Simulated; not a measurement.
Consider the formal exchange of groups at the Se–C bond: `O=C[SeH]` + `O=[CH][Ga]([OH])[OH]` → `[OH][Ga]([OH])[SeH]` + `O=CC=O`.

Gas-phase electronic energies from the program, PBE0-D4/def2-TZVP geometries. CCSD(T)/CBS is the MP2 limit (def2-TZVPP, def2-QZVPP) plus CCSD(T) − MP2 in def2-TZVPP, frozen cores. This one scheme is used for every species. DFT in def2-TZVPP. B3LYP here is the variant with VWN-RPA as its local correlation; programs differ in this. HSE06 is defined as in plane-wave codes. For Ga, Se outer-core shells are correlated without core-valence functions, which leaves a few kJ/mol of doubt a bond. Scalar relativity is left out up to krypton. Each species was taken in one conformer, which may not be the lowest.

Q: Is it downhill or uphill in electronic energy at CCSD(T)/CBS, and by how much? (Estimate.)

A: the program gave: Downhill: ΔE = -121.8 kJ/mol.

Q: What do these levels give: PBE0-D4, B3LYP-D4, r2SCANh-D4, r2SCAN0-D4, HSE06-D4, CAM-B3LYP-D4, PBE, revPBE, r2SCANh, CAM-B3LYP, SCS-MP2/def2-QZVPP, HF/CBS(def2)? (Best estimate.)

A: the program gave: PBE0-D4 -112.9, B3LYP-D4 -106.1, r2SCANh-D4 -110.6, r2SCAN0-D4 -119.3, HSE06-D4 -112.6, CAM-B3LYP-D4 -115.4, PBE -92.4, revPBE -90.5, r2SCANh -110.5, CAM-B3LYP -115.1, SCS-MP2/def2-QZVPP -123.6, HF/CBS(def2) -146.0 kJ/mol.

Largest T1 diagnostic among the species: 0.016.

From BLYP to BHLYP (50 % exact exchange), in def2-TZVPP and without D4, ΔE moves by −37.8 kJ/mol. At CCSD(T), def2-SVP lies −12.4 kJ/mol from the extrapolated value and def2-TZVPP +1.4 kJ/mol.

Wall times of runs on species here (5 to 8 atoms): PBE0-D4/def2-TZVPP single point (4 runs), 0.45 to 4.1 s each on 2 to 4 threads; CCSD(T)/def2-QZVPP single point (2 runs), 15 s to 2.5 min each on 2 to 4 threads, plus one NVIDIA H100 GPU for one of the runs. They ran on various AMD EPYC, Arm Neoverse and Intel Xeon processors. The hosts and some GPUs were shared, and the program was a development build.
